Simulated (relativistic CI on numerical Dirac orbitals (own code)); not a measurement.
# Radial parameters of Cf⁴⁹⁺

Method of calculation: Dirac-Coulomb-Breit CI, KLI orbitals optimised for each configuration, model QED (radiative potential, 1s self-energy scaled to tabulated hydrogen-like ionisation energies), unscaled Slater integrals (own radial code, finite nucleus).

Slater integrals F^k, G^k are unscaled and averaged over j, outside the closed core [Ar] 3d10; ζ comes from projecting the Hamiltonian with its Breit term on Σ l·s of the shell.

- 4s²4p⁶4d¹⁰4f³: F^2(4f,4f) = 389510, F^4(4f,4f) = 255700, F^6(4f,4f) = 187600, ζ(4f) = 48820 cm⁻¹; <r>(4f) = 0.2737, <r^2>(4f) = 0.08498 (bohr units).
- 4s²4p⁶4d⁹4f⁴: ζ(4d) = 232280, F^2(4f,4f) = 388950, F^4(4f,4f) = 255320, F^6(4f,4f) = 187310, F^2(4d,4f) = 340480, F^4(4d,4f) = 220820, G^1(4d,4f) = 339890, G^3(4d,4f) = 237050, G^5(4d,4f) = 174970, ζ(4f) = 48505 cm⁻¹; <r>(4d) = 0.2958, <r^2>(4d) = 0.1002, <r>(4f) = 0.274, <r^2>(4f) = 0.08519 (bohr units).
- 4s²4p⁶4d¹⁰4f²5s: F^2(4f,4f) = 391930, F^4(4f,4f) = 257390, F^6(4f,4f) = 188870, ζ(4f) = 49531, G^3(4f,5s) = 50286 cm⁻¹; <r>(4f) = 0.2723, <r^2>(4f) = 0.08405, <r>(5s) = 0.4876, <r^2>(5s) = 0.2658 (bohr units).

Averages of the first 10 configurations, taken without configuration mixing, which lowers the lowest level and can move excited configurations by several eV; other configurations of the list can lie among them:

| Configuration | Parity | States | Average energy above the lowest level (eV) |
| --- | --- | --- | --- |
| 4s²4p⁶4d¹⁰4f³ | odd | 364 | 46.3 |
| 4s²4p⁶4d⁹4f⁴ | even | 10010 | 428.1 |
| 4s²4p⁶4d¹⁰4f²5s | even | 182 | 541.8 |
| 4s²4p⁵4d¹⁰4f⁴ | odd | 6006 | 892.6 |
| 4s²4p⁶4d¹⁰4f²5p | odd | 546 | 728.1 |
| 4s²4p⁶4d¹⁰4f5s² | odd | 14 | 1054.7 |
| 4s4p⁶4d¹⁰4f⁴ | even | 2002 | 1335.5 |
| 4s²4p⁶4d⁹4f³5s | odd | 7280 | 919.3 |
| 4s²4p⁶4d¹⁰4f5s5p | even | 168 | 1236.6 |
| 4s²4p⁶4d¹⁰4f²5d | even | 910 | 926.4 |

Time and hardware: the run behind this took 1.6 s on one thread (processor not recorded).
